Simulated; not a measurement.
Isoelectronic series with 89 electrons, all held in the configuration [Rn] 6d1 7s2, which need not be the ground one along the series. Method: scalar-relativistic Kohn-Sham, BLYP, spin-polarised, spherical densities, point nucleus; open shells are filled with parallel spins first (spin-orbit coupling, left out, can overturn this in heavy ions); computed with a radial shooting solver on a logarithmic mesh with Libxc functionals. Total energies (hartree) and orbital eigenvalues (eV) (* marks an orbital that is empty in some or all of the ions):

[
 {"ion": "Ac", "E (hartree)": "-25705.0895", "6d down*": "-1.8817", "6d up": "-2.2077", "7s down": "-3.6288", "7s up": "-3.8987"},
 {"ion": "Th+", "E (hartree)": "-26448.6266", "6d down*": "-9.0862", "6d up": "-9.5261", "7s down": "-9.7783", "7s up": "-10.0974"},
 {"ion": "Pa2+", "E (hartree)": "-27206.2262", "6d down*": "-18.1234", "6d up": "-18.6437", "7s down": "-17.2933", "7s up": "-17.6483"},
 {"ion": "U3+", "E (hartree)": "-27978.0652", "6d down*": "-28.6040", "6d up": "-29.1902", "7s down": "-25.9321", "7s up": "-26.3175"},
 {"ion": "Np4+", "E (hartree)": "-28764.3394", "6d down*": "-40.3496", "6d up": "-40.9933", "7s down": "-35.5815", "7s up": "-35.9943"},
 {"ion": "Pu5+", "E (hartree)": "-29565.2602", "6d down*": "-53.2553", "6d up": "-53.9510", "7s down": "-46.1746", "7s up": "-46.6131"},
 {"ion": "Am6+", "E (hartree)": "-30381.0538", "6d down*": "-67.2515", "6d up": "-67.9953", "7s down": "-57.6676", "7s up": "-58.1306"},
 {"ion": "Cm7+", "E (hartree)": "-31211.9612", "6d down*": "-82.2883", "6d up": "-83.0772", "7s down": "-70.0299", "7s up": "-70.5168"},
 {"ion": "Bk8+", "E (hartree)": "-32058.2389", "6d down*": "-98.3280", "6d up": "-99.1599", "7s down": "-83.2397", "7s up": "-83.7500"},
 {"ion": "Cf9+", "E (hartree)": "-32920.1599", "6d down*": "-115.3413", "6d up": "-116.2143", "7s down": "-97.2813", "7s up": "-97.8147"},
 {"ion": "Es10+", "E (hartree)": "-33798.0141", "6d down*": "-133.3045", "6d up": "-134.2173", "7s down": "-112.1432", "7s up": "-112.6995"},
 {"ion": "Fm11+", "E (hartree)": "-34692.1104", "6d down*": "-152.1985", "6d up": "-153.1497", "7s down": "-127.8173", "7s up": "-128.3965"},
 {"ion": "Md12+", "E (hartree)": "-35602.7775", "6d down*": "-172.0071", "6d up": "-172.9957", "7s down": "-144.2984", "7s up": "-144.9005"},
 {"ion": "No13+", "E (hartree)": "-36530.3662", "6d down*": "-192.7167", "6d up": "-193.7420", "7s down": "-161.5833", "7s up": "-162.2086"},
 {"ion": "Lr14+", "E (hartree)": "-37475.2509", "6d down*": "-214.3160", "6d up": "-215.3771", "7s down": "-179.6710", "7s up": "-180.3195"},
 {"ion": "Rf15+", "E (hartree)": "-38437.8322", "6d down*": "-236.7948", "6d up": "-237.8912", "7s down": "-198.5618", "7s up": "-199.2339"},
 {"ion": "Db16+", "E (hartree)": "-39418.5392", "6d down*": "-260.1447", "6d up": "-261.2758", "7s down": "-218.2579", "7s up": "-218.9538"},
 {"ion": "Sg17+", "E (hartree)": "-40417.8330", "6d down*": "-284.3580", "6d up": "-285.5235", "7s down": "-238.7627", "7s up": "-239.4827"}
]

6d down drops below 7s down between Th+ and Pa2+. 6d up drops below 7s up between Th+ and Pa2+.

Timing: 18 timed runs behind this took 0.36 to 3.9 s of wall time each (median 0.39 s), on one thread of Intel Xeon Platinum 8375C. The hosts were shared with other jobs.
